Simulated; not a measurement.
Reactions of `O[SiH2]C=C[SiH](O)F`.

Calculated with an electronic-structure code (gas phase, PBE0-D4/def2-TZVP geometries, no zero-point term in ΔE). CCSD(T)/CBS adds triple-zeta CCSD(T) − MP2 to the extrapolated MP2 energy (def2 sets, frozen cores). This one scheme is used for every species, atoms too. Double bonds are as drawn, so ΔE can hold a change between cis and trans. Open shells (•) are unrestricted, without spin–orbit coupling. Spin–orbit coupling would lower the free atoms: a little for C, F, O, Si. Bonds to Ge are less sure, by a few kJ/mol each and by 10 to 20 or more in all where they break to atoms, as the def2 sets lack core-valence functions. Scalar relativity is left out up to krypton. One conformer a species, not always the lowest.

(1) Order these by ΔE at CCSD(T)/CBS, lowest first. (Estimate.)
A. `O[SiH2]/C=C\[SiH](O)F` + `C[NH][GeH3]` → `C[N]([GeH3])[SiH](O)F` + `C=C[SiH2]O`
B. `O[SiH2]/C=C\[SiH](O)F` + `ClC1CO1` → `O[Si@@H](F)[C@@H]1CO1` + `O[SiH2]/C=C/Cl`
C. `O[SiH2]/C=C\[SiH](O)F` + `O[SiH2]S` → `O[SiH](F)[SiH2]S` + `O/C=C/[SiH2]O`
D. `O[SiH2]/C=C\[SiH](O)F` + HCl → `O[SiH2]/C=C/Cl` + `O[SiH2]F`
E. `O[SiH2]/C=C\[SiH](O)F` → 2 C• + F• + 7 H• + 2 O• + 2 Si•
F. `O[SiH2]/C=C\[SiH](O)F` + H₂S → `O[SiH](F)S` + `C=C[SiH2]O`
G. `O[SiH2]/C=C\[SiH](O)F` + `[SH][GeH3]` → `O[SiH](F)[S][GeH3]` + `C=C[SiH2]O`
H. `O[SiH2]/C=C\[SiH](O)F` + CH₃OH → `CO[SiH](O)F` + `C=C[SiH2]O`

Largest T1 diagnostic: 0.013, for `O[SiH](F)[SiH2]S`.

Results:

(1) H (-25.4 kcal/mol), A (-17.6 kcal/mol), G (-14.0 kcal/mol), F (-11.9 kcal/mol), B (+2.5 kcal/mol), D (+15.9 kcal/mol), C (+41.5 kcal/mol), E (+1332.8 kcal/mol).

Wall-clock times of runs on species here (2 to 14 atoms): PBE0-D4/def2-TZVP relaxation (18 runs), 0.6 to 95 s each on 2 to 4 threads, plus one NVIDIA H100 GPU for 2 of the runs; PBE0-D4/def2-TZVP vibrational analysis (12 runs), 1.5 s to 4 min each on 2 to 4 threads. They ran on various AMD EPYC, Arm Neoverse and Intel Xeon processors (where recorded). Some hosts and some GPUs were shared, so the times are rough. The program was a development build.
